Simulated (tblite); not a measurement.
C9H8O2.
SMILES with atom numbers: `[OH:1][CH2:2][c:3]1[cH:4][cH:5][c:6]2[o:7][cH:8][cH:9][c:10]2[cH:11]1` (hydrogens: H12 on O1; H13, H14 on C2; H15 on C4; H16 on C5; H17 on C8; H18 on C9; H19 on C11)

Cartesian coordinates in Å at the GFN2-xTB level; atoms count from 1:
```
atom  x, y, z in Å
O1    -3.0020   -0.6650   -1.3941
C2    -2.3761   -1.2306   -0.2593
C3    -1.0903   -0.5228    0.0921
C4    -1.0640    0.3858    1.1578
C5     0.0739    1.0928    1.4892
C6     1.2007    0.8742    0.7129
O7     2.4205    1.4449    0.8415
C8     3.1909    0.9219   -0.1415
C9     2.5212    0.0304   -0.9073
C10    1.1972   -0.0283   -0.3709
C11    0.0374   -0.7321   -0.6797
H12   -3.1298    0.2771   -1.2363
H13   -3.0618   -1.2166    0.6002
H14   -2.1798   -2.2707   -0.5305
H15   -1.9619    0.5313    1.7409
H16    0.0926    1.7868    2.3141
H17    4.2043    1.2726   -0.1864
H18    2.9033   -0.5175   -1.7438
H19    0.0139   -1.4250   -1.5066
```

Computed values, GFN2-xTB/tblite, gas phase, harmonic and unscaled. The method is semi-empirical: single wavenumbers can be off by several per cent or more. One conformer, not necessarily the lowest. The optimisation stopped once no atom felt more than 0.01 eV/Å.

Lowest wavenumbers of the output (negative numbers stand for imaginary wavenumbers):
```
mode    cm-1
  1     -27.5
  2      93.6
  3     214.4
  4     227.3
  5     267.7
  6     355.3
  7     371.6
  8     398.8
  9     437.8
 10     494.8
```

Task: Is this structure a minimum?

Result: Not by this Hessian. 1 mode is imaginary beyond 20i (28i cm⁻¹), so at this level the point lies at or near a first-order saddle. The curvature is small, so loose convergence or finite differences may be the whole cause.

Task: Which atoms move in the imaginary mode?

Result: 28i: O1 (alcohol oxygen) 43 %. These are shares of the mass-weighted motion.

Task: What is the remedy?

Result: Step along that mode in both directions, optimise again with tighter thresholds and repeat the frequencies. The zero-point energy of this point (91.1 kcal/mol) counts the 50 real modes alone, and thermal corrections from it aren't those of a minimum.
